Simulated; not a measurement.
Reactions of `C=C1B(Cl)C1C`.

Gas-phase electronic energies from the program, PBE0-D4/def2-TZVP geometries. CBS: MP2 limit from def2 TZ/QZ plus the TZ coupled-cluster correction, frozen cores. This one scheme is used for every species, atoms too. No spin–orbit coupling; open shells (•) take unrestricted orbitals. Spin–orbit coupling would lower the free atoms: a little for B, C, Cl. Each species was taken in one conformer, which may not be the lowest.

```json
{"reaction": "`C=C1B(Cl)C1C` → `CC1=CB(Cl)C1`", "MP2/CBS(def2) (kJ/mol)": "-137", "CCSD(T)/CBS(def2) (kJ/mol)": "-133"}
{"reaction": "`C=C1B(Cl)C1C` → `B/C=C(\\Cl)C=C`", "MP2/CBS(def2) (kJ/mol)": "45", "CCSD(T)/CBS(def2) (kJ/mol)": "39"}
{"reaction": "`C=C1B(Cl)C1C` → `C=C=C(C)BCl`", "MP2/CBS(def2) (kJ/mol)": "-69", "CCSD(T)/CBS(def2) (kJ/mol)": "-74"}
{"reaction": "`C=C1B(Cl)C1C` → B• + 4 C• + Cl• + 6 H•", "MP2/CBS(def2) (kJ/mol)": "5028", "CCSD(T)/CBS(def2) (kJ/mol)": "4912"}
{"reaction": "`C=C1B(Cl)C1C` → `C#CB(C)CCl`", "MP2/CBS(def2) (kJ/mol)": "3", "CCSD(T)/CBS(def2) (kJ/mol)": "3"}
{"reaction": "`C=C1B(Cl)C1C` → `C=C1BCC1Cl`", "MP2/CBS(def2) (kJ/mol)": "49", "CCSD(T)/CBS(def2) (kJ/mol)": "46"}
```

Largest T1 diagnostic: 0.014, for B•.

Wall-clock times of runs on species here (12 atoms): PBE0-D4/def2-TZVP relaxation (6 runs), 26 to 67 s each; PBE0-D4/def2-TZVP vibrational analysis (4 runs), 2 to 4 min each. They ran on 4 threads of Arm Neoverse V1 or Arm Neoverse V2 (where recorded). Some hosts were shared with other jobs. The program was a development build.
